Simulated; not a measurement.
Fm5+, 95 electrons, occupied as [Rn] 5f9 (the NIST ground configuration). Calculated with a radial shooting solver on a logarithmic mesh with Libxc functionals: Dirac Kohn-Sham, relativistic LDA (MacDonald-Vosko exchange, VWN5 correlation), spin-unpolarised, spherical densities, finite nucleus; open shells fill j = l - 1/2 first; Fermi nuclear charge, rms radius 5.89 fm (estimated from 0.836 A^(1/3) + 0.57 fm).

Normalised radial functions P(r) = r R(r) (large component), r in bohr:

| r | 5f7/2 |
|---|---|
| 0.001065 | 0.0000 |
| 0.001431 | 0.0000 |
| 0.00194 | 0.0000 |
| 0.002608 | 0.0000 |
| 0.003507 | 0.0000 |
| 0.004753 | 0.0000 |
| 0.00639 | 0.0000 |
| 0.00866 | 0.0001 |
| 0.01164 | 0.0004 |
| 0.01578 | 0.0011 |
| 0.02122 | 0.0031 |
| 0.02875 | 0.0087 |
| 0.03866 | 0.0225 |
| 0.05239 | 0.0552 |
| 0.07044 | 0.1211 |
| 0.09546 | 0.2404 |
| 0.1283 | 0.4027 |
| 0.1726 | 0.5508 |
| 0.2339 | 0.5534 |
| 0.3144 | 0.2812 |
| 0.4261 | -0.2623 |
| 0.5729 | -0.8107 |
| 0.7764 | -1.0818 |
| 1.044 | -0.9756 |
| 1.415 | -0.6518 |
| 1.902 | -0.3317 |
| 2.578 | -0.1157 |
| 3.466 | -0.0256 |
| 4.697 | -0.0027 |
| 6.315 | -0.0001 |

5f7/2: eigenvalue -68.240 eV, 1 radial node at r = 0.372 bohr, <r> = 1.01 bohr, 90 % of the charge inside 1.56 bohr.

Time and hardware: the calculation behind this took 0.19 s on one thread (processor not recorded).
